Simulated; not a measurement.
Consider the substitution at a C–Se bond: `CC[Se]BF` + `OB(F)F` → `CCOB(F)F` + `FB[SeH]`.

Computed with an electronic-structure code on PBE0-D4/def2-TZVP structures; ΔE is electronic, products minus reactants. CCSD(T)/CBS adds triple-zeta CCSD(T) − MP2 to the extrapolated MP2 energy (def2 sets, frozen cores). This one scheme is used for every species. For Se outer-core shells are correlated without core-valence functions, which leaves a few kJ/mol of doubt a bond. Scalar relativity is left out up to krypton. Each species was taken in one conformer, which may not be the lowest.

`CC[Se]BF`:

Cartesian coordinates in Å:
```
C 0.072 -1.485 0.115
C -0.178 -0.392 -0.900
Se -1.309 1.057 -0.204
B 0.006 2.069 0.760
F 1.280 1.699 0.782
H 0.664 -2.287 -0.336
H -0.863 -1.916 0.475
H 0.623 -1.104 0.976
H -0.715 -0.764 -1.773
H 0.748 0.067 -1.242
H -0.328 3.055 1.347
```

`OB(F)F`:

Z-matrix (Å, degrees):
```
B
O 1 1.345
F 1 1.327 2 122.2
F 1 1.317 2 119.5 3 -180.0
H 2 0.960 1 113.5 3 -0.0
```

`CCOB(F)F`:

Cartesian coordinates in Å:
```
C 0.366 0.497 1.296
C -0.720 0.183 0.298
O -0.259 0.390 -1.036
B 0.267 -0.602 -1.764
F 0.372 -1.849 -1.314
F 0.702 -0.351 -2.985
H -0.020 0.395 2.313
H 0.727 1.519 1.165
H 1.210 -0.187 1.184
H -1.573 0.851 0.427
H -1.073 -0.845 0.415
```

`FB[SeH]`:

Cartesian coordinates in Å:
```
F -0.083 -0.437 -1.784
B -0.213 0.038 -0.559
Se 0.956 -0.661 0.814
H -1.034 0.874 -0.331
H 0.374 0.186 1.860
```

| species | HF/def2-QZVPP energy (Eh) |
| --- | --- |
| `CC[Se]BF` | -2603.41319 |
| `OB(F)F` | -299.34913 |
| `CCOB(F)F` | -377.43939 |
| `FB[SeH]` | -2525.31394 |

(1) Work out ΔE.

Largest T1 diagnostic among the species: 0.012.

## Answers

(1) ΔE = (-377.43939) + (-2525.31394) − (-2603.41319) − (-299.34913) = 0.00899 Eh = +0.24 eV. CCSD(T)/CBS gives +0.47 eV.

In def2-TZVPP, CCSD(T) changes the Hartree–Fock value by +0.19 eV (the triples alone add +0.03 eV) and MP2 changes it by +0.30 eV. The D4 term adds +0.05 eV with B3LYP and +0.02 eV with PBE0; it sums over pairs of atoms, weighted by their polarisabilities, and B3LYP, whose exchange is more repulsive, gets the larger term.

B3LYP here is the variant with VWN-RPA as its local correlation; programs differ in this.

Wall times of runs on species here (5 to 11 atoms): PBE0-D4/def2-TZVPP single point (4 runs), 0.75 to 4.5 s each on 2 to 4 threads; PBE0-D4/def2-TZVP relaxation (4 runs), 7 to 57 s each on 2 to 4 threads; MP2/def2-QZVPP single point (3 runs), 8 to 38 s each on 2 to 4 threads; PBE0-D4/def2-TZVP vibrational analysis (3 runs), 20 s to 4.2 min each on 2 to 4 threads; CCSD(T)/def2-QZVPP single point, 68 s on 4 threads; CCSD(T)/def2-TZVPP single point (4 runs), 7 s to 6.7 min each on 2 to 4 threads. They ran on various Arm Neoverse and Intel Xeon processors (where recorded). Some hosts were shared, and the program was a development build.
